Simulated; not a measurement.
Values are calculated unless marked as measured or tabulated.
Q: All-electron atom: Rf+ in [Rn] 5f14 6d1 7s2. Level of theory: scalar-relativistic Kohn-Sham, PBE, spin-polarised, spherical densities, finite nucleus; open shells are filled with parallel spins first (spin-orbit coupling, left out, can overturn this in heavy ions); Fermi nuclear charge, rms radius 5.95 fm (estimated from 0.836 A^(1/3) + 0.57 fm) (a radial shooting solver on a logarithmic mesh with Libxc functionals). Some entries of the table are withheld. Estimate them.

orbital  occ.  eigenvalue (eV)  r(max) (bohr)  <r> (bohr)
1s down     1        -157653.7       0.006353     0.01124
1s up       1        -157653.7       0.006353     0.01124
2s up       1        -30987.52        0.03947     0.04712
2s down     1        -30987.51        0.03947     0.04712
2p up       3        -24420.44        0.03521     0.04576
2p down     3        -24420.42        0.03521     0.04576
3s up       1        -8126.493         0.1129      0.1222
3s down     1        -8126.491         0.1129      0.1222
3p up       3        -6351.710         0.1190      0.1295
3p down     3        -6351.708         0.1190      0.1295
3d up       5        -5097.754        0.09804      0.1187
3d down     5        -5097.746        0.09804      0.1187
4s up       1        -2220.560         0.2503      0.2615
4s down     1        -2220.550         0.2503      0.2615
4p up       3        -1644.059         0.2739      0.2876
4p down     3        -1644.049         0.2739      0.2876
4d up       5        -1166.070         0.2764      0.2969
4d down     5        -1166.059         0.2764      0.2969
4f up       7        -695.3959         0.2350      0.2850
4f down     7        -695.3860         0.2350      0.2850
5s up       1        -532.0190         0.5051      0.5253
5s down     1        -531.9943         0.5051      0.5253
5p up       3        -344.8792         0.5695      0.5998
5p down     3        -344.8609         0.5695      0.5998
5d up       5        -177.9128         0.6317      0.6881
5d down     5        -177.8962         0.6317      0.6881
6s up       1         -85.6586          1.046       1.141
6s down     1         -85.4754          1.046       1.139
6p up       3         -41.9103          1.282       1.455
6p down     3         -41.5124          1.279       1.450
5f up       7              (1)         0.7415      0.9410
5f down     7              (2)         0.7413      0.9380
7s up       1         -12.7186          2.644       3.016
7s down     1         -12.1672          2.656       3.046
6d up       1          -9.6605          1.881       2.439
6d down     0          -9.0694          1.875       2.460
7p up       0          -6.4916          3.676       4.249
7p down     0          -6.1586          3.732       4.330

A: 
(1) 5f up eigenvalue (eV): -25.9531
(2) 5f down eigenvalue (eV): -25.8503

Time and hardware: the run behind this needed 0.52 s of wall time on one thread (processor not recorded).
